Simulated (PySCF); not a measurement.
Constitutional and geometric isomers with formula C2H4S2. Gas-phase values, no solvent. One relaxed conformer stands for each flexible species; it need not be the lowest. Strings in code marks are SMILES.

Computed with PBE-D3(BJ)/def2-TZVP (PySCF 2.14.0). Excitations are Tamm–Dancoff values on a coarser integration grid. The basis has no diffuse functions, so Rydberg states are missing or too high.

```json
[
 {"species": "`S=CCS` (S–C–C–S torsion 113°, C–C–S–H torsion 76°)", "S1–T1 gap (TDA) (eV)": "?", "T1 excitation (TDA) (eV)": "?"},
 {"species": "`CC(=S)S` (S–C–S–H torsion 0°)", "S1–T1 gap (TDA) (eV)": "0.44", "T1 excitation (TDA) (eV)": "2.17"},
 {"species": "`C=C(S)S` (S–C–S–H torsion 0°, S–C–S–H torsion 180°)", "S1–T1 gap (TDA) (eV)": "0.34", "T1 excitation (TDA) (eV)": "3.59"},
 {"species": "`S=CSC` (C–S–C–S torsion 180°)", "S1–T1 gap (TDA) (eV)": "0.45", "T1 excitation (TDA) (eV)": "2.09"},
 {"species": "`C1SCS1`", "S1–T1 gap (TDA) (eV)": "0.30", "T1 excitation (TDA) (eV)": "?"},
 {"species": "`S/C=C/S` (H–S–C–C torsion 180°, C–C–S–H torsion 0°)", "S1–T1 gap (TDA) (eV)": "0.75", "T1 excitation (TDA) (eV)": "3.26"},
 {"species": "`S/C=C\\S` (H–S–C–C torsion 180°, C–C–S–H torsion -180°)", "S1–T1 gap (TDA) (eV)": "0.25", "T1 excitation (TDA) (eV)": "3.46"}
]
```

Task: What belongs in the gaps?

Result: 
- `S=CCS` (S–C–C–S torsion 113°, C–C–S–H torsion 76°), S1–T1 gap (TDA) (eV): 0.54
- `S=CCS` (S–C–C–S torsion 113°, C–C–S–H torsion 76°), T1 excitation (TDA) (eV): 1.76
- `C1SCS1`, T1 excitation (TDA) (eV): 3.04
